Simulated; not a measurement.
Relaxation path of C3H9OSi (intended: SMILES [CH2][Si](C)(C)O) (positions of C4 and O5 exchanged). Method: PBE0/def2-TZVP, unrestricted.

SMILES: [CH2][Si](C)(C)O
```xyz
14

C      0.5593     1.6811    -0.7434
Si    -0.0017     0.2186     0.2387
C     -1.4852    -0.6126    -0.6445
C     -0.4037     0.6352     1.7716
O      1.3699    -1.0813     0.4724
H      0.5084     2.6913    -0.3802
H      0.9634     1.5891    -1.7365
H     -2.3139     0.0777    -0.7736
H     -1.8479    -1.4608    -0.0718
H     -1.2022    -0.9722    -1.6271
H      0.9977    -1.9424     1.0173
H      2.2058    -0.6712     1.0286
H      1.7415    -1.4249    -0.4870
H     -1.0916     1.2723     1.9355
```
Charge 0, spin multiplicity 2.

Energy above the end point at the optimiser's evaluations (trial steps that it rejected included):

| evaluation | kcal/mol |
|---|---|
| 1 | 199.89 |
| 5 | 134.19 |
| 9 | 97.74 |
| 13 | 37.05 |
| 17 | 13.82 |
| 21 | 5.44 |
| 25 | 1.27 |
| 29 | 0.97 |
| 33 | 1.18 |
| 37 | 0.66 |
| 41 | 0.62 |
| 45 | 0.59 |
| 49 | 0.52 |
| 53 | 0.40 |
| 57 | 0.30 |
| 62 | 0.23 |
| 66 | 0.20 |
| 70 | 0.15 |
| 74 | 0.14 |
| 78 | 0.13 |
| 82 | 0.10 |
| 86 | 0.09 |
| 90 | 0.07 |
| 94 | 0.04 |
| 98 | 0.02 |
| 102 | 0.01 |
| 106 | 0.01 |
| 110 | 0.00 |
| 114 | 0.00 |
| 118 | 0.00 |

Distances along the way (Å):

```tsv
evaluation	C1–H13	Si2–O5	C4–H11	C4–H13
1	3.33	1.90	3.03	3.73
24	2.50	3.64	3.58	3.26
47	2.45	3.67	3.57	3.59
71	2.39	3.43	4.42	3.84
94	2.41	3.42	4.44	3.87
118	2.40	3.43	4.56	3.91
```

Outcome: it ends as a complex of C3H7Si + H2O (closest contact C1···H13 2.4 Å); minimum of the loosely bound pieces (C1). Which piece holds the spin is not read from the run. Distances between the pieces and their soft modes are only loosely converged. Another start of this set ends 64.5 kcal/mol lower at this level (the intended structure, SMILES [CH2][Si](C)(C)O; C1). <S²> = 0.80.
